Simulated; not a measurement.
Values are calculated unless marked as measured or tabulated.
No XXVIII, 75 electrons, occupied as [Xe] 4f14 5d7.

Level of theory: scalar-relativistic Kohn-Sham, PBE, spin-unpolarised, spherical densities, point nucleus (a radial shooting solver on a logarithmic mesh with Libxc functionals).

Energy parts (eV):
part                       energy
total                  -987984.69
kinetic                1231629.14
electron-nucleus      -2509130.08
Hartree                 304250.93
exchange-correlation    -14734.67

Orbitals (lengths in bohr, moments of r in powers of bohr):
orbital,occ.,eigenvalue (eV),<r>
1s,2,-151214.2,0.01157
2s,2,-30054.57,0.04856
2p,6,-23992.88,0.04692
3s,2,-8368.952,0.1258
3p,6,-6726.596,0.1328
3d,10,-5544.123,0.1215
4s,2,-2772.803,0.2688
4p,6,-2236.882,0.2944
4d,10,-1784.617,0.3032
4f,14,-1336.250,0.2903
5s,2,-1156.029,0.5267
5p,6,-970.7024,0.5856
5d,7,-798.4998,0.6382

The highest occupied level is 5d at -798.50 eV. Summed over all electrons, <r^2> = 9.645 bohr^2, which gives a Langevin (diamagnetic) susceptibility term of -7.64 x 10^-6 cm^3/mol. For comparison, the ionisation energy in NIST's Atomic Spectra Database is 805 eV (theoretical). In exact Kohn-Sham theory the highest level is minus the ionisation energy, but local and semilocal functionals leave it too shallow, through self-interaction and a potential that decays too fast; potentials with the right tail come closer. The density falls to 0.001 e/bohr^3 at r = 1.51 bohr.

Beside tabulated values, note that spin-unpolarised runs miss the spin-polarisation part of the exchange energy of open shells, and scalar-relativistic runs lack spin-orbit coupling.

The run behind this took 0.16 s of wall time on one thread (processor not recorded).
